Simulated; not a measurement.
Question: The table gives one normalised radial function P(r) = r R(r) (large component) of Ds in [Rn] 5f14 6d9 7s1 (r in bohr). Method: Dirac Kohn-Sham, OLYP, spin-unpolarised, spherical densities, point nucleus; open shells fill j = l - 1/2 first; computed with a radial shooting solver on a logarithmic mesh with Libxc functionals.

r	P
0.001438	0.0000
0.001702	0.0000
0.001997	0.0000
0.002362	0.0000
0.002772	0.0000
0.003279	0.0000
0.003848	0.0000
0.004552	0.0000
0.005342	0.0001
0.006319	0.0001
0.007415	0.0002
0.008772	0.0004
0.01029	0.0007
0.01218	0.0012
0.01429	0.0021
0.01677	0.0036
0.01984	0.0062
0.02328	0.0104
0.02754	0.0176
0.03232	0.0287
0.03823	0.0470
0.04486	0.0738
0.05307	0.1155
0.06227	0.1720
0.07367	0.2521
0.08645	0.3488
0.1023	0.4668
0.12	0.5827
0.142	0.6846
0.1666	0.7323
0.1971	0.6940
0.2313	0.5458
0.2736	0.2642
0.321	-0.1020
0.3798	-0.5314
0.4457	-0.9065
0.523	-1.1742
0.6186	-1.2899
0.726	-1.2400
0.8588	-1.0599
1.008	-0.8256
1.192	-0.5739
1.399	-0.3685
1.655	-0.2085
1.942	-0.1091
2.297	-0.0490
2.696	-0.0201
3.189	-0.0067
3.743	-0.0020
4.427	-0.0005
5.195	-0.0001
6.146	0.0000
7.212	0.0000
8.532	0.0000
10.01	0.0000
11.84	0.0000
13.9	0.0000

Which n and l does it have? It may be an empty orbital.

Answer: n = 5, l = 3: the number of nodes gives n - l - 1 = 1, the rise at small r points to l (for j = l - 1/2 the large component starts as r^gamma with gamma = sqrt(l^2 - (Z/c)^2) = 2.89 and the r^(l+1) term takes over further out; the orbital of l - 1 with the same j starts with the same power, but with a larger coefficient, and does not steepen), and the extent must fit the shell. The curve is that of 5f5/2; the two j differ most near the nucleus, where j = l - 1/2 has the larger amplitude, and in heavy atoms j = l - 1/2 is also the more compact. 5f5/2: eigenvalue -58.015 eV, 1 radial node at r = 0.308 bohr, <r> = 0.744 bohr, 90 % of the charge inside 1.13 bohr.

Run time: the calculation behind this took 0.34 s on one thread (processor not recorded).
